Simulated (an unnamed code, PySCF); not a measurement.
Constitutional and geometric isomers with formula C2H4OS. All species are isolated molecules in the gas phase. One relaxed conformer stands for each flexible species; it need not be the lowest. Strings in code marks are SMILES.

Quantity: vertical ionisation energy (energy after one electron is removed minus that of the parent at the parent's geometry), in eV. The restricted reference of `O/C=C/S` is unstable towards unrestricted orbitals.

Level 1: frozen-core MP2/cc-pVTZ // r2SCAN-D4/def2-TZVP (unnamed code)
Level 2: PBE/6-31G* // r2SCAN-D4/def2-TZVP (PySCF)
Level 3: minus the HOMO energy of HF/3-21G // r2SCAN-D4/def2-TZVP (PySCF)
Level 4: HF/cc-pVTZ // r2SCAN-D4/def2-TZVP (unnamed code)

```json
[
 {"species": "`COC=S` (C–O–C–S torsion 0°)", "level 2": "9.02", "level 3": "9.65", "level 4": "7.94"},
 {"species": "`O/C=C\\S` (H–O–C–C torsion 0°, C–C–S–H torsion -99°)", "level 2": "8.85", "level 3": "9.64", "level 4": "8.22"},
 {"species": "`C1OCS1`", "level 2": "8.57", "level 3": "9.81", "level 4": "8.13"},
 {"species": "`CC(O)=S` (S–C–O–H torsion 0°)", "level 2": "8.94", "level 3": "9.64", "level 4": "7.93"},
 {"species": "`O/C=C/S` (H–O–C–C torsion -180°, C–C–S–H torsion 0°)", "level 2": "7.65", "level 3": "8.40", "level 4": "7.29"}
]
```

Task: What does level 1 give for each, and how far do the other levels lie from it on average?

Result: 
- `COC=S` (C–O–C–S torsion 0°): 9.22
- `O/C=C\S` (H–O–C–C torsion 0°, C–C–S–H torsion -99°): 9.47
- `C1OCS1`: 9.26
- `CC(O)=S` (S–C–O–H torsion 0°): 9.20
- `O/C=C/S` (H–O–C–C torsion -180°, C–C–S–H torsion 0°): 8.22
Mean absolute difference from level 1, which has limits of its own, over these rows (drawn at random from the members that have all these levels): level 2 0.47 eV, level 3 0.355 eV, level 4 1.17 eV.
